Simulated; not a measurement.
CH8B2OSi (`OBCB[SiH3]`). Charge 0, multiplicity 1.

```xyz
13

O    -0.8925    2.0511    0.9464
B     0.2026    1.3039    1.2194
C     0.0740   -0.2637    1.1608
B     0.6966   -0.6817   -0.1895
Si   -0.3654   -1.2450   -1.8086
H    -0.7317    2.9958    1.0063
H     1.2451    1.8426    1.4814
H    -0.9678   -0.5599    1.2964
H     0.7107   -0.6209    1.9811
H     1.8902   -0.6159   -0.3143
H    -0.0961   -0.3147   -2.9448
H    -1.8380   -1.2882   -1.5876
H     0.0723   -2.6032   -2.2471
```

Question: What are the harmonic wavenumbers in cm⁻¹ at PBE0-D4/def2-TZVP (finite differences of forces, unscaled)? (Best estimate.)

Answer: The calculation gave: 26, 45, 89, 204, 225, 398, 450, 498, 597, 641, 773, 800, 853, 882, 910, 929, 934, 949, 1022, 1053, 1075, 1175, 1193, 1381, 1431, 2192, 2194, 2210, 2570, 2581, 3032, 3125, 3885.

Question: Is this a minimum?

Answer: Yes, all 33 modes are real.

Question: Give the ideal-gas thermochemistry at 298.15 K and 1 bar (rigid rotor, harmonic oscillator; point group C1, symmetry number 1).

Answer: Zero-point energy 241.2 kJ/mol; H(298) − E = 265.0 kJ/mol; entropy 377.3 J/(mol·K), of which translation 164.4, rotation 113.9, vibration 99.0; G(298) − E = 152.5 kJ/mol. Modes under 100 cm⁻¹ are hindered rotations or soft bends, so the harmonic entropy is rough.

Wall-clock times of runs on this molecule (13 atoms): PBE0-D4/def2-TZVP relaxation, 61 s; PBE0-D4/def2-TZVP vibrational analysis, 2.9 min. They ran on 4 threads of Arm Neoverse V1. The hosts were shared with other jobs. The program was a development build.
